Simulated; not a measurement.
All-electron atom: Ru6+ in [Kr] 4d(3/2: 1, 5/2: 0) 5s1 (not the ground configuration).

Method: Dirac Kohn-Sham, relativistic LDA (MacDonald-Vosko exchange, VWN5 correlation), spin-unpolarised, spherical densities, finite nucleus; Fermi nuclear charge, rms radius 4.4809 fm; computed with a radial shooting solver on a logarithmic mesh with Libxc functionals.

Energy parts (eV):
| part | energy |
|---|---|
| total | -122776.122 |
| kinetic | 127451.618 |
| electron-nucleus | -293318.387 |
| Hartree | 46357.469 |
| exchange-correlation | -3266.821 |

Orbitals (lengths in bohr, moments of r in powers of bohr; r(90%) holds 90 % of the orbital's charge):
orbital  occ.  eigenvalue (eV)  r(90%)  small-component weight
1s1/2       2        -21903.98  0.0601                2.57e-02
2s1/2       2        -3239.115   0.226                5.32e-03
2p1/2       2        -3005.161   0.203                5.33e-03
2p3/2       4        -2875.372   0.209                5.14e-03
3s1/2       2        -650.7679   0.596                1.45e-03
3p1/2       2        -559.4219   0.598                1.40e-03
3p3/2       4        -537.2890   0.613                1.35e-03
3d3/2       4        -374.4874   0.607                1.24e-03
3d5/2       6        -370.1414   0.612                1.23e-03
4s1/2       2        -167.8261    1.41                3.83e-04
4p1/2       2        -139.0104    1.51                3.41e-04
4p3/2       4        -135.0606    1.55                3.30e-04
4d3/2       1         -89.3605    1.85                2.43e-04
4d5/2       0         -88.7783    1.86                2.40e-04
5s1/2       1         -65.7353    2.93                1.20e-04

The highest occupied level is 5s1/2 at -65.735 eV. The configuration is held as typed, so some empty levels lie below it. Summed over all electrons, <r^2> = 19.77 bohr^2, which gives a Langevin (diamagnetic) susceptibility term of -15.7 x 10^-6 cm^3/mol.

Run time: the run behind this took 0.11 s of wall time on one thread (processor not recorded).
